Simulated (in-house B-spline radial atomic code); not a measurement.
Ionisation energies with and without relativity, with size and susceptibility from the Dirac run. Dirac energy differences include first-order Breit, QED and recoil terms. NIST's values go from ground level to ground level; the uncertainty of those that are theory runs from under 0.1 % in few-electron ions to several per cent in heavy many-electron ones. Computed with a B-spline radial code for spherical atoms: non-relativistic Hartree-Fock and Dirac-Hartree-Fock, averages of the configuration (point nuclei without relativity, finite nuclei with it).

For ions that NIST doesn't list, the configuration is carried over from the isoelectronic series.

```tsv
ion	configuration	configuration after	ionisation non-relativistic (eV)	ionisation Dirac Breit and QED (eV)	tabulated value (eV)	tabulated kind	radius at density 0.001 (bohr)	diamagnetic susceptibility (10⁻⁶ cm³/mol)
Be+	[He] 2s1	1s2	18.13	18.13	18.21115	measured	3.455	-5.1893
Ne+	[He] 2s2 2p5	[He] 2s2 2p4	41.05	41.02	40.96297	measured	2.578	-5.346
Sc+	[Ar] 3d1 4s1	[Ar] 3d1	12.02	12.08	12.79977	measured	4.299	-24.122
Cd+	[Kr] 4d10 5s1	[Kr] 4d10	14.82	15.54	16.90831	measured	3.902	-30.473
Pr+	[Xe] 4f3 6s1	[Xe] 4f3	9.45	9.84	10.631	semi-empirical	4.666	-50.448
Gd+	[Xe] 4f7 5d1 6s1	[Xe] 4f7 5d1	10.44	11.09	12.076	semi-empirical	4.652	-47.79
Ho+	[Xe] 4f11 6s1	[Xe] 4f11	10.25	10.89	11.781	semi-empirical	4.463	-43.096
W+	[Xe] 4f14 5d4 6s1	[Xe] 4f14 5d4	12.57	14.08	16.37	semi-empirical	4.339	-42.854
Re+	[Xe] 4f14 5d5 6s1	[Xe] 4f14 5d5	12.94	14.64	16.6	semi-empirical	4.262	-42.484
Au+	[Xe] 4f14 5d10	[Xe] 4f14 5d9	20.11	19.16	20.203	measured	3.718	-37.609
Tl+	[Xe] 4f14 5d10 6s2	[Xe] 4f14 5d10 6s1	15.71	18.37	20.4283	measured	4.011	-41.523
At+	[Xe] 4f14 5d10 6s2 6p4	[Xe] 4f14 5d10 6s2 6p3	17.77	18.10	17.88	semi-empirical	4.343	-50.983
Mt+	[Rn] 5f14 6d6 7s2	[Rn] 5f14 6d5 7s2	-	19.05	-	-	4.265	-56.748
```

Time and hardware: 51 timed runs behind this needed 0.01 to 2.3 s of wall time each (median 0.36 s), on one thread (processor not recorded).
